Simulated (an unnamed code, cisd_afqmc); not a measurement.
Species: InF, charge 0, triplet. This triplet is an excited state, 3.5 eV above the singlet at CCSD(T)/def2-QZVPP (unnamed code). InF (SMILES [F][In], triplet).
B3LYP-D3(BJ)/def2-TZVP minimum from the unnamed code:
```xyz
2

In     0.0000     0.0000    -0.3080
F      0.0000     0.0000     1.6767
```
Charge 0, spin multiplicity 3.

Total energies in def2-SVP, 10 correlated electrons, 10 frozen orbitals. Radicals and triplets start from unrestricted determinants; spin-orbit coupling is neglected. Cores are frozen in correlated methods (noble-gas shells, and filled d and f shells in the p block). Past Kr the def2 sets carry scalar-relativistic core potentials. AFQMC is phaseless with a CISD trial state; ± is one standard error, without the phaseless bias. Outlying blocks are dropped, and bars are widened where a walk drifts. Over all cases where full CI ran beside it in this data, AFQMC minus full CI had a median of +0.1 mEh and passed +0.4 mEh in a tenth of the cases. Spin-orbit terms, left out, reach several kcal/mol for Br and I, and more for heavier atoms. The spin of FIn ([F][In], triplet) was assumed, and the state is the lowest solution found for it.

The bar of a AFQMC/CISD walk is widened from 0.33 to 0.42 mEh, since its error had not levelled off in the blocking analysis.

```json
[
 {"method": "HF", "program": "unnamed code", "energy (Eh)": "-288.51500", "minus CCSDTQ (mEh)": "222.04"},
 {"method": "MP2", "program": "unnamed code", "energy (Eh)": "-288.72875", "minus CCSDTQ (mEh)": "8.30"},
 {"method": "CCSD", "program": "unnamed code", "energy (Eh)": "-288.73203", "minus CCSDTQ (mEh)": "5.01"},
 {"method": "CCSD(T)", "program": "unnamed code", "energy (Eh)": "-288.73603", "minus CCSDTQ (mEh)": "1.01"},
 {"method": "CCSDT(Q)", "program": "unnamed code", "energy (Eh)": "-288.73717", "minus CCSDTQ (mEh)": "-0.12"},
 {"method": "CCSDTQ", "program": "unnamed code", "energy (Eh)": "-288.73704", "minus CCSDTQ (mEh)": "0.00"},
 {"method": "AFQMC/CISD", "program": "cisd_afqmc", "energy (Eh)": "-288.7364 ± 0.0005", "minus CCSDTQ (mEh)": "0.6 ± 0.5"}
]
```

Rough core times of the unnamed code's runs on a shared machine: CCSD(T) under 20 s, CCSDT(Q) 40 s, CCSDTQ 10 min.
